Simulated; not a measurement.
Basis-set extrapolation for CH$_{5}$FNSi (`C[N][SiH2]F`) radical (PBE0-D4/def2-TZVP geometry, frozen core). Multiplicity 2, UHF reference.

|  | def2-TZVPP | def2-QZVPP |
| --- | --- | --- |
| HF | -483.734543 | -483.753708 |
| MP2 correlation | -0.713562 | -0.772047 |
| CCSD(T) correlation | -0.779539 | not run |

Energies in hartree. Use E(X) = E(∞) + A·exp(−7.88·√X) for Hartree–Fock and E(X) = E(∞) + B·X^(−2.97) for correlation, with X = 3 and 4, and add CCSD(T) minus MP2 of the smaller set to the MP2 limit.

Task: What is the CCSD(T) energy at the basis-set limit?

Result: HF limit: -483.753708 + (-0.019165) × 0.13774 = -483.75635. MP2 limit: -0.772047 + (-0.058485) × 0.74074 = -0.81537. Higher-order term: -0.779539 − (-0.713562) = -0.06598. Total: -484.63770 hartree, 77.6 kcal/mol below CCSD(T)/def2-TZVPP.

Wall-clock times of runs on this molecule (9 atoms): PBE0-D4/def2-TZVPP single point, 4 s; CCSD(T)/def2-TZVPP single point, 2.9 min. They ran on 4 threads of Arm Neoverse V2. The hosts were shared with other jobs. The program was a development build.
